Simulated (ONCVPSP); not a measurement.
**Pseudopotential generation for dysprosium: ONCV, PW91, scalar-relativistic.**

```json
{"Element": "dysprosium (Dy)", "Generator": "ONCVPSP 4.0.1", "Type": "optimised norm-conserving Vanderbilt (ONCV)", "Functional": "PW91", "Relativity": "scalar-relativistic", "Frozen core": "[Kr] 4d10", "Valence charge": "20", "Reference configuration": "4f10 5s2 5p6 6s1.75 6p0.25", "Partial waves": "5s+6s: rc 1.65 bohr, ncon 4, nbas 7, qcut 6.5 1/bohr, 2 projectors; 5p+6p: rc 2.40 bohr, ncon 3, nbas 6, qcut 5.6 1/bohr, 3 projectors, debl 2.1 Ha; d scattering state at 0.16 Ha: rc 2.35 bohr, ncon 4, nbas 7, qcut 4.1 1/bohr, 2 projectors, debl 3.1 Ha; 4f: rc 1.35 bohr, ncon 4, nbas 9, qcut 11.6 1/bohr, 2 projectors, debl 3.2 Ha", "Local potential": "polynomial inside 1.05 bohr (lpopt 5, dvloc0 0 Ha)", "Core correction": "Teter function, fcfact 3.25, rcfact 1.3"}
```

All-electron outer shells of the reference configuration (PW91, scalar-relativistic, ld1.x):

| shell | level (eV) | outermost node (bohr) | outermost maximum (bohr) |
| --- | --- | --- | --- |
| 4d | -153.43 | 0.26 | 0.53 |
| 5s | -49.37 | 0.63 | 1.16 |
| 5p | -25.78 | 0.67 | 1.33 |
| 6s | -4.00 | 1.57 | 3.44 |
| 4f | -3.54 | – | 0.54 |
| 6p | -1.36 | 1.92 | 4.76 |

Task: Is a potential produced?

Result: No. ONCVPSP 4.0.1 stopped with "sratom123: lschfb convergence ERROR n,l,iter= 4 3 4": the all-electron bound-state solver failed for one shell.

Time and hardware: the ONCVPSP run behind this lasted 0.08 s of wall time on one thread (processor not recorded).
